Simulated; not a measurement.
Program: an electronic-structure code. Geometries: PBE0-D4/def2-TZVP. ΔE: electronic, gas phase. CCSD(T)/CBS is the MP2 limit (def2-TZVPP, def2-QZVPP) plus CCSD(T) − MP2 in def2-TZVPP, frozen cores. DFT in def2-TZVPP. B3LYP here is the variant with VWN-RPA as its local correlation; programs differ in this. For Ge outer-core shells are correlated without core-valence functions, which leaves a few kJ/mol of doubt a bond. Scalar relativity is left out up to krypton. One conformer a species, not always the lowest.

Consider the ligand exchange at the Si–N bond: `CN([SiH3])[SiH2]F` + `[OH][GeH]([OH])[OH]` → `[OH][GeH]([OH])[O][SiH3]` + `CN[SiH2]F`.

`CN([SiH3])[SiH2]F`:

Z-matrix (Å, degrees):
```
C
N 1 1.464
H 1 1.093 2 110.7
H 1 1.095 2 112.0 3 120.3
H 1 1.095 2 110.8 3 -118.9
Si 2 1.734 1 115.9 3 167.1
Si 2 1.705 1 119.0 3 -19.6
H 6 1.483 2 108.3 1 179.8
H 6 1.489 2 109.6 1 -59.6
H 6 1.489 2 111.2 1 59.1
F 7 1.603 2 112.7 1 -77.3
H 7 1.478 2 109.1 1 164.1
H 7 1.482 2 109.0 1 39.2
```

`[OH][GeH]([OH])[OH]`:

Cartesian coordinates in Å:
```
O -0.021 0.147 -1.704
Ge -0.136 0.454 0.030
O 1.252 -0.239 0.886
O -1.499 -0.420 0.723
H -0.221 -0.765 -1.930
H -0.270 1.967 0.183
H 2.092 -0.069 0.452
H -1.197 -1.075 1.358
```

`[OH][GeH]([OH])[O][SiH3]`:

Z-matrix (Å, degrees):
```
Ge
O 1 1.763
O 1 1.764 2 105.6
O 1 1.760 2 108.2 3 118.3
H 1 1.524 2 114.0 3 -121.1
H 2 0.961 1 111.5 3 11.1
Si 3 1.641 1 134.5 2 127.2
H 4 0.961 1 112.3 2 -28.2
H 7 1.488 3 111.0 1 -60.2
H 7 1.484 3 107.4 1 -179.4
H 7 1.487 3 111.1 1 60.9
```

`CN[SiH2]F`:

Cartesian coordinates in Å:
```
C 1.057 0.918 0.154
N -0.322 0.481 0.236
Si -0.887 -1.068 -0.150
F -0.996 -1.372 -1.723
H 1.276 1.468 -0.768
H 1.321 1.553 1.004
H 1.716 0.048 0.183
H -0.986 1.235 0.303
H -2.258 -1.201 0.391
H 0.079 -2.063 0.370
```

Task: Is it downhill or uphill in electronic energy at CCSD(T)/CBS, and by how much? (Estimate.)

Result: The calculation gave: Downhill: ΔE = -49.8 kJ/mol.

Task: What do these levels give: PBE-D4, B3LYP-D4, ωB97X-V, B2PLYP, PBE0, MP2/def2-TZVPP, SCS-MP2/def2-TZVPP, HF/def2-QZVPP, MP2/def2-QZVPP, HF/CBS(def2), MP2/CBS(def2), CCSD/CBS(def2)? (An estimate is asked.)

Result: Computed: PBE-D4 -43.6, B3LYP-D4 -52.5, ωB97X-V -51.4, B2PLYP -54.9, PBE0 -49.5, MP2/def2-TZVPP -48.4, SCS-MP2/def2-TZVPP -52.6, HF/def2-QZVPP -70.7, MP2/def2-QZVPP -48.7, HF/CBS(def2) -70.8, MP2/CBS(def2) -48.3, CCSD/CBS(def2) -52.8 kJ/mol.

Largest T1 diagnostic among the species: 0.012.

In def2-TZVPP, CCSD(T) changes the Hartree–Fock value by +19.7 kJ/mol (the triples alone add +2.9 kJ/mol) and MP2 changes it by +21.3 kJ/mol. The D4 term adds +5.0 kJ/mol with B3LYP and +2.5 kJ/mol with PBE0; it sums over pairs of atoms, weighted by their polarisabilities, and B3LYP, whose exchange is more repulsive, gets the larger term.

Wall times of runs on species here (8 to 13 atoms): PBE-D4/def2-TZVPP single point (4 runs), 2.4 to 3.7 s each on 2 to 4 threads; PBE0-D4/def2-TZVPP single point (4 runs), 2.5 to 6 s each on 2 to 4 threads; wB97X-V/def2-TZVPP single point (4 runs), 7 to 13 s each on 2 to 4 threads; MP2/def2-QZVPP single point (4 runs), 12 to 32 s each on 2 to 4 threads, plus one NVIDIA H100 GPU for one of the runs; CCSD(T)/def2-TZVPP single point (4 runs), 12 s to 4.5 min each on 2 to 4 threads, plus one NVIDIA H100 GPU for 2 of the runs; PBE0-D4/def2-TZVP vibrational analysis (3 runs), 1.7 to 3.2 min each on 2 to 4 threads. They ran on AMD EPYC 7R13 or Arm Neoverse V2 (where recorded). Some hosts and some GPUs were shared, and the program was a development build.
